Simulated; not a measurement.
Calculated with an electronic-structure code (gas phase, PBE0-D4/def2-TZVP geometries, no zero-point term in ΔE). CCSD(T)/CBS is the MP2 limit (def2-TZVPP, def2-QZVPP) plus CCSD(T) − MP2 in def2-TZVPP, frozen cores. Functionals use def2-TZVPP. Each species was taken in one conformer, which may not be the lowest. Close contacts that the SMILES don't draw, and that count in the energies: S···B 2.17 Å in `CBC(F)S`.

Reaction (formal exchange of groups at a B–N bond): `CBNBN` + `O=CC(F)S` → `CBC(F)S` + `NBNC=O`

`CBNBN`:

```xyz
13

C    -0.414    1.429   -1.743
B    -0.248    0.240   -0.738
N     0.297    0.401    0.548
B     0.514   -0.592    1.577
N     0.177   -1.934    1.402
H     0.138    1.224   -2.668
H    -0.081    2.397   -1.358
H    -1.461    1.526   -2.049
H    -0.597   -0.865   -1.067
H     0.583    1.337    0.799
H     1.001   -0.249    2.618
H    -0.235   -2.295    0.559
H     0.327   -2.619    2.119
```

`O=CC(F)S`:

Z-matrix (Å, degrees):
```
C
C 1 1.525
S 1 1.779 2 114.5
F 1 1.386 2 105.1 3 -125.2
H 1 1.096 2 109.0 3 120.7
O 2 1.193 1 125.4 3 -9.3
H 2 1.108 1 112.3 3 169.2
H 3 1.344 1 95.2 2 -23.8
```

`CBC(F)S`:

Z-matrix (Å, degrees):
```
C
B 1 1.571
H 1 1.097 2 107.6
H 1 1.092 2 112.5 3 117.1
H 1 1.092 2 114.2 3 -118.3
C 2 1.551 1 121.4 3 97.6
S 2 2.174 1 111.1 3 161.9
H 2 1.198 1 122.3 3 -71.7
F 6 1.358 2 120.9 1 -9.3
H 6 1.088 2 123.3 1 -158.9
H 7 1.342 2 99.7 1 156.6
```

`NBNC=O`:

Z-matrix (Å, degrees):
```
N
B 1 1.397
H 1 1.006 2 125.1
H 1 1.004 2 121.5 3 -180.0
N 2 1.443 1 120.1 3 -0.0
H 2 1.188 1 120.4 3 180.0
C 5 1.373 2 126.2 1 180.0
H 5 1.009 2 120.3 1 -0.1
O 7 1.201 5 125.9 2 -0.1
H 7 1.108 5 112.2 2 179.9
```

```json
{"level": "r2SCAN-D4", "ΔE (kJ/mol)": "47.2"}
{"level": "SCS-MP2/def2-QZVPP", "ΔE (kJ/mol)": "68.9"}
```

(1) What does CCSD(T)/CBS give? (An estimate is asked.)

Largest T1 diagnostic among the species: 0.015.

Answers

(1) The calculation gave: +67.6 kJ/mol. The listed levels differ from it by -20.4, 1.3 kJ/mol.

From PBE to PBE0 (25 % exact exchange), in def2-TZVPP and without D4, ΔE moves by +6.6 kJ/mol. In def2-TZVPP, CCSD(T) changes the Hartree–Fock value by −18.1 kJ/mol (the triples alone add −4.7 kJ/mol) and MP2 changes it by −23.7 kJ/mol.

CCSD(T)/CBS has its own doubt, a few kJ/mol and more with outer-core shells, so smaller differences from it don't rank the levels.

Wall-clock times of runs on species here (8 to 13 atoms): PBE0-D4/def2-TZVPP single point (4 runs), 2.4 to 5.5 s each; r2SCAN-D4/def2-TZVPP single point (4 runs), 4.2 to 11 s each; MP2/def2-QZVPP single point (4 runs), 19 to 47 s each; PBE0-D4/def2-TZVP relaxation (4 runs), 18 to 58 s each; PBE0-D4/def2-TZVP vibrational analysis (3 runs), 87 s to 4.6 min each; CCSD(T)/def2-TZVPP single point (4 runs), 2.1 to 4.7 min each. They ran on 2 to 4 threads of various Arm Neoverse processors (where recorded). Some hosts were shared, and the program was a development build.
